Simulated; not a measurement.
Species: Md4+. Configuration: [Hg] 5f12 6p5 (not the ground configuration).

Method: scalar-relativistic Kohn-Sham, LDA (Slater exchange, Perdew-Wang correlation), spin-polarised, spherical densities, finite nucleus; open shells are filled with parallel spins first (spin-orbit coupling, left out, can overturn this in heavy ions); Fermi nuclear charge, rms radius 5.89 fm (estimated from 0.836 A^(1/3) + 0.57 fm); computed with a radial shooting solver on a logarithmic mesh with Libxc functionals.

Energy parts (hartree):
| part | energy |
|---|---|
| total | -35587.4455 |
| kinetic | 43708.5244 |
| electron-nucleus | -91669.2413 |
| Hartree | 12915.8193 |
| exchange-correlation | -542.5479 |

Orbitals (lengths in bohr, moments of r in powers of bohr; <r^-3> diverges for s and p1/2; r(90%) holds 90 % of the orbital's charge):
\begin{tabular}{lrrrrrr}
orbital & occ. & eigenvalue (hartree) & <r^-3> & <r> & r(90%) & <r^4> \\ \hline
1s up & 1 & -5370.973 & - & 0.01181 & 0.0221 & 1.173e-07 \\
1s down & 1 & -5370.971 & - & 0.01181 & 0.0221 & 1.173e-07 \\
2s up & 1 & -1043.571 & - & 0.04953 & 0.0778 & 0.00001528 \\
2s down & 1 & -1043.569 & - & 0.04953 & 0.0778 & 0.00001528 \\
2p up & 3 & -835.6498 & 71400 & 0.04752 & 0.0780 & 0.00001548 \\
2p down & 3 & -835.6475 & 71400 & 0.04752 & 0.0780 & 0.00001548 \\
3s up & 1 & -272.3008 & - & 0.1282 & 0.189 & 0.0005375 \\
3s down & 1 & -272.2884 & - & 0.1282 & 0.189 & 0.0005374 \\
3p up & 3 & -215.7860 & 17970 & 0.1346 & 0.202 & 0.0006944 \\
3p down & 3 & -215.7729 & 17970 & 0.1346 & 0.202 & 0.0006944 \\
3d up & 5 & -173.5768 & 1816 & 0.1231 & 0.190 & 0.0005442 \\
3d down & 5 & -173.5659 & 1817 & 0.1231 & 0.190 & 0.0005442 \\
4s up & 1 & -74.13990 & - & 0.2750 & 0.393 & 0.01038 \\
4s down & 1 & -74.12988 & - & 0.2750 & 0.393 & 0.01038 \\
4p up & 3 & -55.74922 & 4964 & 0.3005 & 0.433 & 0.01522 \\
4p down & 3 & -55.73964 & 4964 & 0.3005 & 0.433 & 0.01521 \\
4d up & 5 & -39.67799 & 465.4 & 0.3104 & 0.458 & 0.01864 \\
4d down & 5 & -39.66751 & 465.4 & 0.3103 & 0.457 & 0.01863 \\
4f up & 7 & -23.51744 & 107.7 & 0.2996 & 0.459 & 0.01868 \\
4f down & 7 & -23.50381 & 107.7 & 0.2995 & 0.459 & 0.01866 \\
5s up & 1 & -18.40946 & - & 0.5557 & 0.783 & 0.1663 \\
5s down & 1 & -18.37226 & - & 0.5554 & 0.782 & 0.1659 \\
5p up & 3 & -12.46970 & 1301 & 0.6317 & 0.897 & 0.2850 \\
5p down & 3 & -12.42508 & 1304 & 0.6312 & 0.896 & 0.2842 \\
5d up & 5 & -6.93043 & 102.7 & 0.7282 & 1.06 & 0.5430 \\
5d down & 5 & -6.87949 & 103.0 & 0.7275 & 1.06 & 0.5410 \\
6s up & 1 & -3.94380 & - & 1.206 & 1.71 & 3.736 \\
6s down & 1 & -3.88465 & - & 1.208 & 1.71 & 3.768 \\
6p up & 3 & -2.52019 & 214.1 & 1.492 & 2.13 & 8.991 \\
6p down & 2 & -2.46849 & 211.3 & 1.499 & 2.15 & 9.220 \\
5f up & 7 & -1.88880 & 13.23 & 1.014 & 1.59 & 2.874 \\
5f down & 5 & -1.83236 & 13.24 & 1.016 & 1.60 & 2.943 \\
\end{tabular}

The highest occupied level is 5f down at -49.861 eV. The electron density at the nucleus is 1.489e+07 e/bohr^3 (large components only). The spin density at the nucleus is -27.42 e/bohr^3 (1s -3.02, 2s -1.41, 3s -8.91, 4s 6.82, 5s -31.15, 6s 10.25). Summed over all electrons, <r^2> = 43.63 bohr^2, which gives a Langevin (diamagnetic) susceptibility term of -34.6 x 10^-6 cm^3/mol. The density falls to 0.001 e/bohr^3 at r = 3.13 bohr. Spin moment in Bohr magnetons: 3.

Timing: the run behind this took 0.32 s (wall time) on one thread (processor not recorded).
